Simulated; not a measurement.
Exchange energies: the exact (Fock) value of the Kohn-Sham orbitals and density-functional approximations, in hartree. Species: Bk85+ [Ne] 3s2; Mg+ [Ne] 3s1; Am+ [Rn] 5f7 7s1. Calculated with a radial shooting solver on a logarithmic mesh with Libxc functionals: non-relativistic Kohn-Sham, exchange-only LDA, spin-polarised, spherical densities, point nucleus. Every spin shell is full or empty, so the densities are truly spherical. Functionals are evaluated on that one density, not self-consistently.

[
 {"functional": "exact", "Bk85+": "-174.198", "Mg+": "-15.7544", "Am+": "-454.482"},
 {"functional": "LDA", "Bk85+": "-161.10", "Mg+": "-14.409", "Am+": "-438.54"},
 {"functional": "PBE", "Bk85+": "-173.17", "Mg+": "-15.690", "Am+": "-453.01"},
 {"functional": "PBEsol", "Bk85+": "-168.38", "Mg+": "-15.187", "Am+": "-446.91"},
 {"functional": "revPBE", "Bk85+": "-173.86", "Mg+": "-15.771", "Am+": "-453.35"},
 {"functional": "PW91", "Bk85+": "-173.90", "Mg+": "-15.754", "Am+": "-454.71"},
 {"functional": "OPTX", "Bk85+": "-174.63", "Mg+": "-15.767", "Am+": "-464.04"},
 {"functional": "WC", "Bk85+": "-171.54", "Mg+": "-15.500", "Am+": "-451.91"},
 {"functional": "AM05", "Bk85+": "-162.73", "Mg+": "-14.601", "Am+": "-439.30"},
 {"functional": "SOGGA", "Bk85+": "-168.30", "Mg+": "-15.178", "Am+": "-446.88"},
 {"functional": "G96", "Bk85+": "-174.46", "Mg+": "-15.789", "Am+": "-456.68"},
 {"functional": "EV93", "Bk85+": "-175.80", "Mg+": "-16.046", "Am+": "-452.00"},
 {"functional": "APBE", "Bk85+": "-175.02", "Mg+": "-15.882", "Am+": "-455.49"},
 {"functional": "MS2", "Bk85+": "-173.92", "Mg+": "-15.808", "Am+": "-451.46"},
 {"functional": "TASK", "Bk85+": "-168.70", "Mg+": "-15.326", "Am+": "-446.75"},
 {"functional": "MVS", "Bk85+": "-173.31", "Mg+": "-15.743", "Am+": "-454.66"}
]

Cost: 3 timed runs behind this took 0.11 to 0.36 s of wall time each, on one thread (processor not recorded).
